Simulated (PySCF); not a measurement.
## Two probes of the same atoms: core binding energy and nuclear shielding

Compound: C5H11NSi2.
SMILES with atom numbers: `[SiH3:1][CH2:2][c:3]1[cH:4][cH:5][n:6]([SiH3:7])[cH:8]1`

Binding energies: PySCF, delta-SCF UKS SCAN, pcX-2 on the ionised atom, pcseg-1 elsewhere, spin-free X2C. Shieldings: GIAO PBE0/pcSseg-1, non-relativistic, same geometry.

```json
{"atom": "C2", "C 1s (eV)": "290.17"}
{"atom": "C3", "C 1s (eV)": "289.87"}
{"atom": "C4", "C 1s (eV)": "289.56"}
{"atom": "C5", "C 1s (eV)": "290.44"}
{"atom": "C8", "C 1s (eV)": "290.24"}
```

What are the absolute isotropic shieldings of these atoms?

| atom | environment | C 1s (eV) | isotropic shielding (ppm) |
| --- | --- | --- | --- |
| C4 | aromatic CH carbon | 289.56 | 65.3 |
| C3 | substituted aromatic carbon | 289.87 | 54.2 |
| C2 | sp3 carbon bound to silicon | 290.17 | 174.9 |
| C8 | aromatic CH next to a ring nitrogen | 290.24 | 59.4 |
| C5 | aromatic CH next to a ring nitrogen | 290.44 | 54.4 |

By binding energy: C4 < C3 < C2 < C8 < C5. By shielding: C3 ≈ C5 < C8 < C4 < C2.

Isolated species at its PBE0-D3(BJ)/def2-SVP geometry (one conformer only).

The values belong to the conformer `[SiH3:1][CH2:2][c:3]1[cH:4][cH:5][n:6]([SiH3:7])[cH:8]1`: Si1–C2–C3–C4 -75°.

Of two timed runs behind this (inputs of 19 atoms), the shorter took 73 s of wall time and the longer 5.7 min, on one thread of Arm Neoverse N1. Of these: PBE0/pcSseg-1 NMR shielding, 73 s. The hosts were shared, so the times are rough.
